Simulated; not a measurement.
The gradient vanishes at this geometry of Si7 (point group D2h).

```xyz
7

Si     0.0000     0.0000     0.0000
Si     2.2786     0.0035     0.0000
Si     1.1429     1.9719     0.0000
Si    -1.2813     2.2187     0.0000
Si    -2.2786    -0.0035     0.0000
Si    -1.1429    -1.9719     0.0000
Si     1.2813    -2.2187     0.0000
```
Charge 0, spin multiplicity 1.

Question: Minimum or saddle, according to B3LYP (VWN5)-D3(BJ)/def2-TZVP, restricted?

Answer: First-order saddle, 74i cm⁻¹. Harmonic wavenumbers (cm⁻¹): 74i, 71, 80, 104, 122, 123 (the lowest ones). The lowest imaginary mode moves the six ring atoms, Si2 to Si7, alternately above and below the plane. Stepping along it and relaxing lowers the energy by 0.34 kcal/mol: the network is kept, and the end is three-dimensional, 12 bonds (6 Si with 3 neighbours, 1 Si with 6 neighbours) (that point against this one: another conformation, Si–Si–Si–Si torsions 10/11° against 0°), and the point group is then C2h (minimum). The finite-difference Hessian keeps the D3 coordination weights fixed. Another start of this set ends 61.6 kcal/mol lower than the final point (three-dimensional, 16 bonds (5 Si with 4 neighbours, 2 Si with 6 neighbours); D5h). The multiplicity was held at 1; other spin states were not compared, and one may lie lower.
